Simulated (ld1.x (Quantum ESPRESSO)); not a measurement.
# PBE RRKJ dataset for Th, non-relativistic all-electron reference.

ld1.x (Quantum ESPRESSO) 7.5 was run on this input:

```
&input
   title='Th', zed=90., rel=0, dft='PBE', iswitch=3,
   config='[Rn] 5f0 6d2 7s1 7p1',
   nld=4, rlderiv=2.70, eminld=-5.0, emaxld=5.0, deld=0.02
 /
 &inputp
   pseudotype=2, tm=.false., rho0=0.005, lloc=-1, rcloc=2.50,
   nlcc=.true., rcore=1.35,
   file_pseudopw='Th.UPF', file_wfcaegen='ae.wfc', file_wfcncgen='nc.wfc', file_beta='beta', file_chi='chi'
 /
4
6S  1  0   2.00   0.00  2.20  2.20  0.0
6P  2  1   6.00   0.00  2.45  2.45  0.0
6D  3  2   2.00   0.00  2.50  2.50  0.0
5F  4  3   0.00   0.00  1.35  1.35  0.0
 &test
   configts(1)='5f0 6s2 6p6 6d2 7s1 7p1'
 /
```

Command:

```bash
ld1.x < Th.in > Th.out
```

The program printed (shortened: banner, matrices, multipoles, cross overlaps and the repeated all-electron block are left out):

```
Program LD1 v.7.5
     --------------------------- All-electron run ----------------------------

     Th

     atomic number is 90.00
     dft =PBE   lsd =0 sic =0 latt =0  beta=0.20 tr2=1.0E-14
     Exchange-correlation= PBE
                           (   1   4   3   4   0   0   0)
     mesh =1289 r(mesh) =  99.50325 a.u. xmin = -7.00 dx = 0.01250
     1 Ry =  13.60569312 eV

     n l     nl                  e(Ry)          e(Ha)          e(eV)
     1 0     1S 1( 2.00)     -7053.2588     -3526.6294    -95964.4748
     2 0     2S 1( 2.00)     -1217.3398      -608.6699    -16562.7515
     2 1     2P 1( 6.00)     -1176.7567      -588.3784    -16010.5912
     3 0     3S 1( 2.00)      -304.3507      -152.1753     -4140.9019
     3 1     3P 1( 6.00)      -284.6170      -142.3085     -3872.4117
     4 0     4S 1( 2.00)       -75.7926       -37.8963     -1031.2105
     4 1     4P 1( 6.00)       -66.7738       -33.3869      -908.5043
     3 2     3D 1(10.00)      -247.7603      -123.8802     -3370.9511
     5 0     5S 1( 2.00)       -16.6582        -8.3291      -226.6462
     5 1     5P 1( 6.00)       -13.2399        -6.6200      -180.1381
     4 2     4D 1(10.00)       -49.9919       -24.9959      -680.1739
     6 0     6S 1( 2.00)        -2.7208        -1.3604       -37.0187
     5 2     5D 1(10.00)        -7.3135        -3.6567       -99.5051
     4 3     4F 1(14.00)       -26.8392       -13.4196      -365.1663
     6 1     6P 1( 6.00)        -1.7513        -0.8756       -23.8274
     5 3     5F 1( 0.00)        -0.8366        -0.4183       -11.3824
     6 2     6D 1( 2.00)        -0.3943        -0.1972        -5.3651
     7 0     7S 1( 1.00)        -0.2980        -0.1490        -4.0547
     7 1     7P 1( 1.00)        -0.1391        -0.0696        -1.8926

     final scf error:  4.7E-15 reached in  64 iterations

     Etot =  -48727.006669 Ry,  -24363.503334 Ha, -662964.699539 eV

     Ekin =   48716.931130 Ry,   24358.465565 Ha,  662827.614852 eV
     Encl = -115566.897536 Ry,  -57783.448768 Ha,-1572367.743047 eV
     Eh   =   18962.060842 Ry,    9481.030421 Ha,  257991.980801 eV
     Exc  =    -839.101106 Ry,    -419.550553 Ha,  -11416.552145 eV

     normalization and overlap integrals

     s(1S/1S) =  1.000000  <r> =   0.0168  <r2> =    0.0004  r(max) =   0.0111
     s(2S/2S) =  1.000000  <r> =   0.0704  <r2> =    0.0058  r(max) =   0.0601
     s(2P/2P) =  1.000000  <r> =   0.0594  <r2> =    0.0043  r(max) =   0.0468
     s(3S/3S) =  1.000000  <r> =   0.1756  <r2> =    0.0351  r(max) =   0.1633
     s(3P/3P) =  1.000000  <r> =   0.1666  <r2> =    0.0321  r(max) =   0.1534
     s(4S/4S) =  1.000000  <r> =   0.3765  <r2> =    0.1594  r(max) =   0.3589
     s(4P/4P) =  1.000000  <r> =   0.3765  <r2> =    0.1605  r(max) =   0.3544
     s(3D/3D) =  1.000000  <r> =   0.1445  <r2> =    0.0243  r(max) =   0.1195
     s(5S/5S) =  1.000000  <r> =   0.7850  <r2> =    0.6874  r(max) =   0.7410
     s(5P/5P) =  1.000000  <r> =   0.8209  <r2> =    0.7549  r(max) =   0.7693
     s(4D/4D) =  1.000000  <r> =   0.3739  <r2> =    0.1606  r(max) =   0.3414
     s(6S/6S) =  1.000000  <r> =   1.7288  <r2> =    3.3302  r(max) =   1.5883
     s(5D/5D) =  1.000000  <r> =   0.9204  <r2> =    0.9599  r(max) =   0.8292
     s(4F/4F) =  1.000000  <r> =   0.3637  <r2> =    0.1548  r(max) =   0.2938
     s(6P/6P) =  1.000000  <r> =   1.9334  <r2> =    4.1903  r(max) =   1.7336
     s(5F/5F) =  1.000000  <r> =   1.3751  <r2> =    2.2743  r(max) =   1.0647
     s(6D/6D) =  1.000000  <r> =   2.8204  <r2> =    9.2608  r(max) =   2.2823
     s(7S/7S) =  1.000000  <r> =   4.5697  <r2> =   23.4784  r(max) =   4.0056
     s(7P/7P) =  1.000000  <r> =   5.8283  <r2> =   38.5147  r(max) =   4.9540

     ------------------------ End of All-electron run ------------------------

     --------------------- Generating NC pseudopotential ---------------------

      Generating local potential from pseudized AE potential:
      Matching radius rcloc =   2.5000

      Local pseudo, rcloc= 2.522 Estimated cut-off energy=     3.95 Ry

      Computing core charge for nlcc:

       r > 1.35 : true rho core
       r < 1.35 : rho core = a sin(br)/r    a=  10.79  b=   2.03

      Integrated core pseudo-charge :  10.79

      Wfc   6S  rcut= 2.226  Estimated cut-off energy=       10.57 Ry
      Using 4 Bessel functions for this wfc, rho(0) = 0.005
      This function has    0 nodes for 0 < r <    2.226

      Wfc   6P  rcut= 2.460  Estimated cut-off energy=       30.01 Ry
      This function has    0 nodes for 0 < r <    2.460

      Wfc   6D  rcut= 2.522  Estimated cut-off energy=       36.36 Ry
      This function has    0 nodes for 0 < r <    2.522

      Wfc   5F  rcut= 1.350  Estimated cut-off energy=      161.37 Ry
      This function has    0 nodes for 0 < r <    1.350

     ------------------- End of pseudopotential generation -------------------

     Computing logarithmic derivative in   2.70191
     Message from routine compute phi:
     negative determinant

      ld=  -0.103535 f2ae -0.115996 faenor  0.490273
     Computing logarithmic derivative in   2.70191
     Computing the partial wave expansion
     R is outside the sphere for l=    0 j= 0.00
     R is outside the sphere for l=    1 j= 0.00
     R is outside the sphere for l=    2 j= 0.00
     R is outside the sphere for l=    3 j= 0.00

     ---------------------- Testing the pseudopotential ----------------------

     Th

     atomic number is 90.00   valence charge is 12.00
     dft =PBE   lsd =0 sic =0 latt =0  beta=0.20 tr2=1.0E-14
     mesh =1289 r(mesh) =  99.50325 xmin = -7.00 dx = 0.01250

     n l     nl             e AE (Ry)        e PS (Ry)    De AE-PS (Ry)
     4 3     5F   1( 0.00)       -0.83659       -0.83659        0.00000
     1 0     6S   1( 2.00)       -2.72082       -2.72082        0.00000
     2 1     6P   1( 6.00)       -1.75128       -1.75128        0.00000
     3 2     6D   1( 2.00)       -0.39433       -0.39433        0.00000
     2 0     7S   1( 1.00)       -0.29802       -0.29933        0.00131
     3 1     7P   1( 1.00)       -0.13911       -0.13990        0.00079

     eps = 4.6E-16  iter = 12

     Etot =  -48727.006669 Ry,  -24363.503334 Ha, -662964.699539 eV
     Etotps =   -81.765452 Ry,     -40.882726 Ha,   -1112.475644 eV

     Ekin =      15.366536 Ry,       7.683268 Ha,     209.072368 eV
     Encl =    -132.174517 Ry,     -66.087259 Ha,   -1798.325919 eV
     Ehrt =      53.028957 Ry,      26.514478 Ha,     721.495713 eV
     Ecxc =     -23.937724 Ry,     -11.968862 Ha,    -325.689324 eV
     (Ecc =     -13.505317 Ry,      -6.752659 Ha,    -183.749202 eV)
     Epseu=       5.951297 Ry,       2.975648 Ha,      80.971517 eV

     ---------------------- End of pseudopotential test ----------------------
```

ld1.x takes every shell without a wave as core, so the model core holds the 7p, 7s electrons as well and exchange and correlation see them twice. This cancels in the reference configuration, but the file is broken for other ones, and its errors say nothing about a proper core correction.

Generation and configuration tests took about 1.6 s on one core of a shared server CPU.
